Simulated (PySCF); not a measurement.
Cl2Sn, charge +1, doublet, at a GFN2-xTB geometry (such geometries of metal compounds can be far from the true shape) (a state made from the parent by changing its charge; the spin is typed, not shown lowest) (all electrons, no relativity), with bond 2-1 at 1.5 times its length.

The PySCF input:
```python
from pyscf import gto, scf

mol = gto.Mole()
mol.atom = '''
    Sn    0.00755256   -0.00709993    0.44602132
    Cl    1.96752291    2.47820503   -1.20140054
    Cl   -1.33641287   -1.62888789   -0.65956749
'''
mol.basis = 'sto-3g'
mol.charge = 1
mol.spin = 1
mol.verbose = 4
mol.build()

mf = scf.UHF(mol)
mf.kernel()
mo_i, mo_e, stable_i, stable_e = mf.stability(internal=True, external=True, return_status=True, nroots=6, tol=1e-6)
print('internally stable:', stable_i, ' externally stable:', stable_e)
if not stable_i:
    umf = mf.copy()
    umf.scf_summary = {}
    umf.kernel(umf.make_rdm1(mo_i, mf.mo_occ))
mf.analyze()
```

Task: What nuclear repulsion energy does HF/STO-3G (PySCF) give?

Result: 344.0046 Eh

Task: Estimate the <S^2> that HF/STO-3G returns for this input.

Result: 0.751

Task: Give the total energy at the level HF/STO-3G.

Result: -6872.2868 Eh

Task: What number of basis functions does HF/STO-3G give?

Result: 45

The first SCF solution (-6872.2811 Eh, <S^2> 0.782) is internally unstable. The total energy and <S^2> given above belong to the lower state reached by following that instability, which isn't shown to be the lowest.
